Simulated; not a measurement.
Fractional charge and spin in the 6p shell of protactinium: the spin-up occupation runs from 2 to 3 and the spin-down occupation from 2 to 3; the fullest corner is Pa+, [Hg] 5f(up 1, down 1) 7s2 6p(up 3, down 3). Calculated with a radial shooting solver on a logarithmic mesh with Libxc functionals: scalar-relativistic Kohn-Sham, BLYP, spin-polarised, spherical densities, finite nucleus; Fermi nuclear charge, rms radius of each element as measured or else 0.836 A^(1/3) + 0.57 fm. Energy (eV) minus the two flat planes that join the four corners (they meet along the diagonal where the two added fractions sum to one electron); zero is where a piecewise linear energy would lie.

| down \ up | 2 | 2.5 | 3 |
|---|---|---|---|
| 2 | 0.000 | -1.330 | 0.000 |
| 2.5 | -1.330 | 0.173 | -1.232 |
| 3 | 0.000 | -1.232 | 0.000 |

Corners above the fullest one (they belong to Pa2+ and the next ion): (up 3, down 2) 34.160 eV, (up 2, down 3) 34.160 eV, (up 2, down 2) 79.274 eV. With half an added electron in each spin the energy lies 0.173 eV from the planes, and with half an added electron in spin up alone -1.330 eV. The planes are only a guide here: the flat-plane condition holds for ground states with one frontier orbital, while this shell lies below other occupied shells, so the corners above the fullest one are inner-hole states and not the ground states of those ions.

Timing: 6 timed runs behind this took 0.44 to 5.6 s of wall time each (median 0.46 s), on one thread (processor not recorded).
